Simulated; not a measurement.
All-electron atom: the radon ion Rn4+ in [Xe] 4f14 5d10 6s1.5 6p2 7s0.5 (fractional occupations, a model configuration).

All-electron calculation, scalar-relativistic Kohn-Sham, PBEsol, spin-polarised, spherical densities, finite nucleus; open shells are filled with parallel spins first (spin-orbit coupling, left out, can overturn this in heavy ions); Fermi nuclear charge, rms radius 5.6915 fm. Program: a radial shooting solver on a logarithmic mesh with Libxc functionals.

Energy parts (hartree):
total: -23536.9925
kinetic: 26967.7505
electron-nucleus: -58900.3492
Hartree: 8807.5219
exchange-correlation: -411.9157

Orbitals (lengths in bohr, moments of r in powers of bohr):
| orbital | occ. | eigenvalue (hartree) | <r^4> | <1/r> | <r^2> |
|---|---|---|---|---|---|
| 1s up | 1 | -3622.260 | 2.787e-07 | 109.2 | 0.0003155 |
| 1s down | 1 | -3622.256 | 2.787e-07 | 109.2 | 0.0003155 |
| 2s up | 1 | -661.1099 | 0.00003939 | 25.69 | 0.004755 |
| 2s down | 1 | -661.1082 | 0.00003939 | 25.69 | 0.004755 |
| 2p up | 3 | -561.1923 | 0.00003377 | 22.18 | 0.004120 |
| 2p down | 3 | -561.1899 | 0.00003377 | 22.18 | 0.004120 |
| 3s up | 1 | -163.4454 | 0.001401 | 9.512 | 0.03050 |
| 3s down | 1 | -163.4433 | 0.001401 | 9.512 | 0.03050 |
| 3p up | 3 | -135.1774 | 0.001600 | 8.504 | 0.03197 |
| 3p down | 3 | -135.1751 | 0.001600 | 8.504 | 0.03197 |
| 3d up | 5 | -108.0109 | 0.001229 | 7.948 | 0.02652 |
| 3d down | 5 | -108.0088 | 0.001229 | 7.948 | 0.02652 |
| 4s up | 1 | -40.26459 | 0.02960 | 4.123 | 0.1436 |
| 4s down | 1 | -40.26114 | 0.02960 | 4.123 | 0.1436 |
| 4p up | 3 | -31.00350 | 0.04016 | 3.679 | 0.1655 |
| 4p down | 3 | -30.99975 | 0.04015 | 3.679 | 0.1655 |
| 4d up | 5 | -20.80825 | 0.05229 | 3.318 | 0.1833 |
| 4d down | 5 | -20.80405 | 0.05227 | 3.318 | 0.1832 |
| 4f up | 7 | -9.69350 | 0.07178 | 2.952 | 0.1962 |
| 4f down | 7 | -9.68896 | 0.07170 | 2.952 | 0.1961 |
| 5s up | 1 | -9.11942 | 0.6182 | 1.793 | 0.6602 |
| 5s down | 1 | -9.11024 | 0.6164 | 1.793 | 0.6597 |
| 5p up | 3 | -6.40762 | 1.048 | 1.546 | 0.8495 |
| 5p down | 3 | -6.39690 | 1.037 | 1.548 | 0.8464 |
| 5d up | 5 | -3.40075 | 2.616 | 1.230 | 1.296 |
| 5d down | 5 | -3.37743 | 2.510 | 1.239 | 1.274 |
| 6s up | 1 | -2.39543 | 15.67 | 0.7487 | 3.338 |
| 6s down | 0.5 | -2.30592 | 15.37 | 0.7576 | 3.295 |
| 6p up | 2 | -1.75396 | 31.45 | 0.6218 | 4.712 |
| 6p down | 0 | -1.65396 | 31.97 | 0.6229 | 4.732 |
| 7s up | 0.5 | -0.99700 | 240.6 | 0.3738 | 13.31 |

The highest occupied level is 7s up at -27.130 eV. The configuration is held as typed, so some empty levels lie below it. The spin density at the nucleus is 413.5 e/bohr^3 (1s -0.3, 2s 0.9, 3s 0.6, 4s 0.0, 5s 0.3, 6s 319.3, 7s 92.8). Spin moment in Bohr magnetons: 3. Summed over all electrons, <r^2> = 46.74 bohr^2, which gives a Langevin (diamagnetic) susceptibility term of -37 x 10^-6 cm^3/mol. The density falls to 0.001 e/bohr^3 at r = 4.04 bohr. The electron density at the nucleus is 4.088e+06 e/bohr^3 (large components only).

Timing: the calculation behind this took 0.26 s (wall time) on one thread (processor not recorded).
